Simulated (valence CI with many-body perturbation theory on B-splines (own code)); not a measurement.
E1 line list for Cn CVI

Computed by valence CI with perturbative core correlation (CI+MBPT): five valence electrons over a frozen Dirac-Fock core [He], radial functions for each j: 11 s, 11 p, 10 d, 8 f, 5 g, 2 h, with the one-electron correlation potential Σ1 (screened to all orders), the two-electron term Σ2, the three-electron term Σ3, Breit, model QED; selected single and double excitations, second order for the rest, scaled by the run's own slope (own B-spline code, finite nucleus).

The last digits are not significant, and no measured levels were compared; by estimate large intervals hold to a few tenths of a per cent, small ones and those within an open d or f shell to about a per cent. Among the levels kept, up to 5000 cm⁻¹ of a level comes from second order outside the variational space, and about a tenth of that is noise between levels of different J, which matters for small intervals. The start configuration was taken from a lighter ion of the sequence.

Lines 101 to 150 of 600 in falling wavelength, among levels below 37356 eV, chosen from the strongest by gf and those to the six lowest levels. Wavelengths and rates use the calculated energies. Electric multipoles are in the length gauge with retardation, E1 and E2 with the static RPA response of the core. Weak lines are less certain than strong ones. Lines between different terms over intervals too small for the method are left out, as are lines whose strength nearly cancels. The highest levels of a list are the least certain.

Levels are named by their leading jj configuration (3d3/2^4 stands for four electrons in 3d with j = 3/2), which in mixed levels can hold well under half, so a name can repeat and another be missing. Letters in brackets count levels of one name in rising energy.

```tsv
λ vac (nm)	Upper	Lower	A (s⁻¹)	S (a.u.)
1.591	(2s^2 2p1/2 2p3/2 3d5/2) J=5/2 [a]	(2s^2 2p1/2 2p3/2 3p3/2) J=3/2 [b]	1.06e+11	1.27e-03
1.590	(2s^2 2p1/2 2p3/2 3d5/2) J=3/2 [a]	(2s^2 2p1/2 2p3/2 3p3/2) J=3/2 [b]	6.16e+11	4.88e-03
1.589	(2s^2 2p1/2 2p3/2 3d5/2) J=1/2	(2s^2 2p1/2 2p3/2 3p3/2) J=1/2 [b]	9.99e+11	3.96e-03
1.576	(2s 2p1/2^2 2p3/2 3d5/2) J=5/2 [a]	(2s 2p1/2^2 2p3/2 3p3/2) J=5/2 [a]	6.86e+11	7.95e-03
1.568	(2s 2p1/2^2 2p3/2 3d5/2) J=7/2 [a]	(2s 2p1/2^2 2p3/2 3p3/2) J=5/2 [a]	1.34e+12	2.04e-02
1.560	(2s 2p1/2^2 2p3/2 3d5/2) J=3/2 [a]	(2s 2p1/2^2 2p3/2 3p3/2) J=1/2 [a]	6.20e+11	4.65e-03
1.556	(2s 2p1/2^2 2p3/2 3d5/2) J=5/2 [b]	(2s 2p1/2^2 2p3/2 3p3/2) J=3/2 [b]	1.42e+12	1.58e-02
1.555	(2s^2 2p1/2 2p3/2 3d5/2) J=5/2 [b]	(2s^2 2p1/2 2p3/2 3p3/2) J=5/2 [b]	2.79e+11	3.10e-03
1.555	(2s 2p1/2^2 2p3/2 3d5/2) J=3/2 [b]	(2s 2p1/2^2 2p3/2 3p3/2) J=1/2 [b]	1.17e+12	8.71e-03
1.550	(2s^2 2p1/2 2p3/2 3d5/2) J=5/2 [b]	(2s^2 2p1/2 2p3/2 3p3/2) J=3/2 [b]	1.29e+12	1.42e-02
1.549	(2s^2 2p1/2 2p3/2 3d5/2) J=7/2 [b]	(2s^2 2p1/2 2p3/2 3p3/2) J=5/2 [b]	1.44e+12	2.12e-02
1.547	(2s 2p1/2^2 2p3/2 3d5/2) J=9/2	(2s 2p1/2^2 2p3/2 3p3/2) J=7/2	1.77e+12	3.23e-02
1.545	(2s^2 2p1/2^2 3d5/2) J=5/2	(2s^2 2p1/2^2 3p3/2) J=3/2	1.83e+12	2.00e-02
1.540	(2s 2p1/2^2 2p3/2 3d5/2) J=3/2 [b]	(2s 2p1/2^2 2p3/2 3p3/2) J=3/2 [b]	3.66e+11	2.64e-03
1.538	(2s 2p1/2^2 2p3/2 3d5/2) J=7/2 [b]	(2s 2p1/2^2 2p3/2 3p3/2) J=5/2 [b]	1.83e+12	2.63e-02
1.535	(2s^2 2p1/2 2p3/2 3d5/2) J=7/2 [a]	(2s^2 2p1/2 2p3/2 3p3/2) J=7/2	5.70e+10	8.15e-04
1.534	(2s 2p1/2^2 2p3/2 3d5/2) J=3/2 [a]	(2s 2p1/2^2 2p3/2 3p3/2) J=5/2 [a]	1.70e+11	1.21e-03
1.527	(2s^2 2p1/2 2p3/2 3d5/2) J=7/2 [a]	(2s^2 2p1/2 2p3/2 3p3/2) J=5/2 [a]	1.89e+12	2.66e-02
1.525	(2s 2p1/2^2 2p3/2^2) J=3/2	(2s^2 2p1/2 2p3/2^2) J=5/2	1.56e+11	1.09e-03
1.521	(2s^2 2p1/2 2p3/2 3d5/2) J=9/2	(2s^2 2p1/2 2p3/2 3p3/2) J=7/2	1.90e+12	3.30e-02
1.515	(2s 2p1/2^2 2p3/2 3d5/2) J=5/2 [a]	(2s 2p1/2^2 2p3/2 3p3/2) J=3/2 [a]	1.08e+12	1.11e-02
1.505	(2s 2p1/2^2 2p3/2^2) J=3/2	(2s^2 2p1/2 2p3/2^2) J=3/2	4.15e+10	2.79e-04
1.502	(2s^2 2p1/2 2p3/2 3d5/2) J=3/2 [b]	(2s^2 2p1/2 2p3/2 3p3/2) J=5/2 [b]	1.13e+11	7.53e-04
1.500	(2s 2p1/2^2 2p3/2 3d5/2) J=1/2	(2s 2p1/2^2 2p3/2 3p3/2) J=1/2 [a]	1.47e+12	4.90e-03
1.494	(2s 2p1/2^2 2p3/2 3d5/2) J=5/2 [b]	(2s 2p1/2^2 2p3/2 3p3/2) J=5/2 [b]	2.75e+11	2.72e-03
1.492	(2s^2 2p1/2 2p3/2 3d5/2) J=5/2 [a]	(2s^2 2p1/2 2p3/2 3p3/2) J=3/2 [a]	1.30e+12	1.28e-02
1.490	(2s^2 2p1/2 2p3/2 3d5/2) J=3/2 [a]	(2s^2 2p1/2 2p3/2 3p3/2) J=3/2 [a]	9.70e+10	6.34e-04
1.487	(2s^2 2p1/2 2p3/2 3d5/2) J=3/2 [a]	(2s^2 2p1/2 2p3/2 3p3/2) J=1/2 [a]	1.18e+12	7.66e-03
1.487	(2s^2 2p1/2 2p3/2 3d5/2) J=1/2	(2s^2 2p1/2 2p3/2 3p3/2) J=3/2 [b]	1.40e+11	4.53e-04
1.481	(2s^2 2p1/2 2p3/2 3d5/2) J=5/2 [a]	(2s^2 2p1/2 2p3/2 3p3/2) J=5/2 [a]	5.05e+10	4.86e-04
1.477	(2s 2p1/2^2 2p3/2 3d5/2) J=3/2 [a]	(2s 2p1/2^2 2p3/2 3p3/2) J=3/2 [a]	1.12e+12	7.09e-03
1.472	(2p1/2^2 2p3/2^3) J=3/2	(2s 2p1/2 2p3/2^3) J=5/2	2.59e+11	1.63e-03
1.472	(2s 2p1/2^2 2p3/2 3d5/2) J=5/2 [a]	(2s 2p1/2^2 2p3/2 3p3/2) J=7/2	6.28e+10	5.92e-04
1.465	(2s 2p1/2^2 2p3/2 3d5/2) J=7/2 [a]	(2s 2p1/2^2 2p3/2 3p3/2) J=7/2	4.71e+11	5.84e-03
1.453	(2s^2 2p1/2 2p3/2 3d5/2) J=5/2 [b]	(2s^2 2p1/2 2p3/2 3p3/2) J=7/2	4.45e+10	4.04e-04
1.448	(2s^2 2p1/2 2p3/2 3d5/2) J=7/2 [b]	(2s^2 2p1/2 2p3/2 3p3/2) J=7/2	4.38e+11	5.25e-03
1.445	(2s^2 2p1/2 2p3/2 3d5/2) J=5/2 [b]	(2s^2 2p1/2 2p3/2 3p3/2) J=5/2 [a]	3.43e+11	3.06e-03
1.423	(2s 2p1/2^2 2p3/2 3d5/2) J=1/2	(2s 2p1/2^2 2p3/2 3p3/2) J=3/2 [a]	4.60e+11	1.31e-03
1.409	(2s^2 2p1/2 2p3/2 3d5/2) J=3/2 [b]	(2s^2 2p1/2 2p3/2 3p3/2) J=3/2 [a]	1.00e+12	5.52e-03
1.406	(2s^2 2p1/2 2p3/2 3d5/2) J=3/2 [b]	(2s^2 2p1/2 2p3/2 3p3/2) J=1/2 [a]	1.37e+11	7.50e-04
1.400	(2s^2 2p1/2 2p3/2 3d5/2) J=1/2	(2s^2 2p1/2 2p3/2 3p3/2) J=3/2 [a]	3.64e+11	9.84e-04
1.397	(2s^2 2p1/2 2p3/2 3d5/2) J=1/2	(2s^2 2p1/2 2p3/2 3p3/2) J=1/2 [a]	6.42e+11	1.73e-03
1.315	(2s^2 2p1/2^2 7p1/2) J=1/2	(2s^2 2p1/2^2 6d3/2) J=3/2	2.24e+13	5.02e-02
1.312	(2s^2 2p1/2^2 7s) J=1/2	(2s^2 2p1/2^2 6p3/2) J=3/2	3.14e+13	7.01e-02
1.302	(2s 2p1/2^2 2p3/2 3d5/2) J=3/2 [b]	(2s 2p1/2^2 2p3/2 3p3/2) J=1/2 [a]	1.34e+11	5.82e-04
1.091	(2s^2 2p1/2^2 6g9/2) J=9/2	(2s 2p1/2^2 2p3/2 3d5/2) J=7/2 [b]	5.79e+10	3.71e-04
0.9328	(2s^2 2p1/2^2 7s) J=1/2	(2s^2 2p1/2^2 6p1/2) J=1/2	7.70e+12	6.17e-03
0.9113	(2s^2 2p1/2^2 7p1/2) J=1/2	(2s^2 2p1/2^2 6s) J=1/2	1.63e+13	1.22e-02
0.8809	(2s^2 2p1/2^2 4p3/2) J=3/2	(2s^2 2p1/2^2 4s) J=1/2	2.32e+13	3.13e-02
0.8790	(2s^2 2p1/2^2 4d3/2) J=3/2	(2s^2 2p1/2^2 4p1/2) J=1/2	3.16e+13	4.24e-02
```

Timing: the calculation behind this took 44 s of wall time on one thread of AMD EPYC 9R45 (Zen 5). The host was shared, so the time is rough.
